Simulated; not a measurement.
Reactions of CH9NO2Si2 (`C[SiH2]N[SiH](O)O`).

Calculated with an electronic-structure code (gas phase, PBE0-D4/def2-TZVP geometries, no zero-point term in ΔE). CCSD(T)/CBS adds triple-zeta CCSD(T) − MP2 to the extrapolated MP2 energy (def2 sets, frozen cores). This one scheme is used for every species. DFT in def2-TZVPP. For Br, Ge, Se outer-core shells are correlated without core-valence functions, which leaves a few kJ/mol of doubt a bond. Scalar relativity is left out up to krypton. Each species was taken in one conformer, which may not be the lowest.

```json
{"reaction": "`C[SiH2]N[SiH](O)O` + H₂ → `O[SiH2]O` + `C[SiH2]N`", "HF/CBS(def2) (kJ/mol)": "48", "ωB97M-V (kJ/mol)": "65", "CCSD(T)/CBS(def2) (kJ/mol)": "67"}
{"reaction": "`C[SiH2]N[SiH](O)O` + `CC(F)Br` → `C[SiH2]C(F)Br` + `CN[SiH](O)O`", "HF/CBS(def2) (kJ/mol)": "143", "ωB97M-V (kJ/mol)": "131", "CCSD(T)/CBS(def2) (kJ/mol)": "133"}
{"reaction": "`C[SiH2]N[SiH](O)O` + `BO` → `BO[SiH2]C` + `N[SiH](O)O`", "HF/CBS(def2) (kJ/mol)": "-43", "ωB97M-V (kJ/mol)": "-30", "CCSD(T)/CBS(def2) (kJ/mol)": "-30"}
{"reaction": "`C[SiH2]N[SiH](O)O` + `[OH][GeH2][OH]` → `[OH][GeH2][O][SiH](O)O` + `C[SiH2]N`", "HF/CBS(def2) (kJ/mol)": "-72", "ωB97M-V (kJ/mol)": "-64", "CCSD(T)/CBS(def2) (kJ/mol)": "-63"}
{"reaction": "`C[SiH2]N[SiH](O)O` + `F[SiH2][O][GeH3]` → `O[SiH](O)[O][GeH3]` + `C[SiH2]N[SiH2]F`", "HF/CBS(def2) (kJ/mol)": "-6", "ωB97M-V (kJ/mol)": "-8", "CCSD(T)/CBS(def2) (kJ/mol)": "-7"}
{"reaction": "`C[SiH2]N[SiH](O)O` + `F[SiH](Cl)C[SiH3]` → `C[SiH](F)N[SiH](O)O` + `[SiH3]C[SiH2]Cl`", "HF/CBS(def2) (kJ/mol)": "-13", "ωB97M-V (kJ/mol)": "-16", "CCSD(T)/CBS(def2) (kJ/mol)": "-15"}
{"reaction": "`C[SiH2]N[SiH](O)O` + `B[SeH]` → `B[Se][SiH2]C` + `N[SiH](O)O`", "HF/CBS(def2) (kJ/mol)": "9", "ωB97M-V (kJ/mol)": "0", "CCSD(T)/CBS(def2) (kJ/mol)": "-4"}
{"reaction": "`C[SiH2]N[SiH](O)O` + `F[Si]1(Cl)BN1` → `O[SiH](O)N[SiH2]Cl` + `C[Si]1(F)BN1`", "HF/CBS(def2) (kJ/mol)": "-16", "ωB97M-V (kJ/mol)": "-20", "CCSD(T)/CBS(def2) (kJ/mol)": "-18"}
{"reaction": "`C[SiH2]N[SiH](O)O` + `[NH2][GeH3]` → `O[SiH](O)[NH][GeH3]` + `C[SiH2]N`", "HF/CBS(def2) (kJ/mol)": "-3", "ωB97M-V (kJ/mol)": "-1", "CCSD(T)/CBS(def2) (kJ/mol)": "-1"}
{"reaction": "`C[SiH2]N[SiH](O)O` + `N[PH][AlH2]` → `N[SiH](O)O` + `C[SiH2]N[PH][AlH2]`", "HF/CBS(def2) (kJ/mol)": "5", "ωB97M-V (kJ/mol)": "2", "CCSD(T)/CBS(def2) (kJ/mol)": "1"}
```

Largest T1 diagnostic: 0.014, for `BO`.

Wall times of runs on species here (2 to 15 atoms): PBE0-D4/def2-TZVPP single point (27 runs), 0.05 to 13 s each on 2 to 4 threads, plus one NVIDIA H100 GPU for 5 of the runs; wB97M-V/def2-TZVPP single point (27 runs), 0.15 to 21 s each on 2 to 4 threads, plus one NVIDIA H100 GPU for 5 of the runs; CCSD(T)/def2-TZVPP single point (27 runs), 0.1 s to 17 min each on 2 to 4 threads, plus one NVIDIA H100 GPU for 8 of the runs; PBE0-D4/def2-TZVP vibrational analysis (15 runs), 0.15 s to 4.6 min each on 2 to 4 threads. They ran on various AMD EPYC and Arm Neoverse processors (where recorded). Some hosts and some GPUs were shared with other jobs. The program was a development build.
